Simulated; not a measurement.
Values are calculated unless marked as measured or tabulated.
Question: Successive ionisation energies (eV) of one element, from differences of total energies of ions in their ground configurations, starting at charge 66: 7545.7, 7710.5, 8469.8, 8615.0, 8757.7, 8946.4, 9094.5, 9240.0, 10159.5, 10322.0, 22553, 22948, 23337, 23860, 24266, 24664, 27569, 27979, 111310, 113052. Code: a radial shooting solver on a logarithmic mesh with Libxc functionals. Model: scalar-relativistic Kohn-Sham, PBE, spin-polarised, spherical densities, finite nucleus; open shells are filled with parallel spins first (spin-orbit coupling, left out, can overturn this in heavy ions); Fermi nuclear charge, rms radius 5.6915 fm. Which element is it?

Answer: Radon (Z = 86). The first species listed is Rn66+ in [Ar] 3d2, the last Rn85+ in 1s1.

Time and hardware: 20 timed runs behind this took 0.03 to 0.13 s of wall time each (median 0.08 s), on one thread (processor not recorded).
